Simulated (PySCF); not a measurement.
Screening by computed properties: pick the candidate that meets the target.

Species are written as SMILES; each is one conformer at its optimised geometry, gas phase, non-relativistic unless stated; the electronic structure was computed with PySCF and density fitting.

The conformers computed, where there is a choice (atom-mapped SMILES and torsion angles):
- `[OH:1][SiH:2]1[NH:3][SiH:4][NH:5]1`: H–O1–Si2–N3 48°
- `[CH3:1][C:2]([CH3:3])[SH:4]`: H–S4–C2–C1 -31°
- `[CH2:1]=[C:2]1[CH2:3][C:4]([NH2:5])[C@@H:6]1[CH3:7]`: H–N5–C4–C3 178°, H–N5–C4–C3 -52°
- `[CH:1]#[C:2][SiH2:3][N:4][SiH2:5][NH2:6]`: C2–Si3–N4–Si5 -1°, Si3–N4–Si5–N6 1°, H–N6–Si5–N4 66°, H–N6–Si5–N4 -68°

Task: Wanted: smallest rotational constant above 2 GHz (GFN2-xTB) and isotropic g value below 2.003 (unrestricted B3LYP/pcH-1, mean-field spin–orbit), at GFN2-xTB geometries. Which candidate meets both?
A. `C#C[SiH2][N][SiH2]N` [radical]
B. `C=C1C[C](N)[C@@H]1C` [radical]
C. `C[C](C)S` [radical]
D. `O[SiH]1N[SiH]N1` [radical]

Result: D. Computed values:
```
                      species  smallest rotational constant  isotropic g value
C#C[SiH2][N][SiH2]N [radical]                     1.031 GHz            2.00905
C=C1C[C](N)[C@@H]1C [radical]                     1.605 GHz            2.00268
    O[SiH]1N[SiH]N1 [radical]                     2.101 GHz            2.00191
           C[C](C)S [radical]                     3.135 GHz            2.00390
```

Time and hardware: 4 timed runs behind this (inputs of 10 to 17 atoms) took 21 to 69 s of wall time each, on one thread of Arm Neoverse V1 or Arm Neoverse V2. The hosts were shared with other jobs.
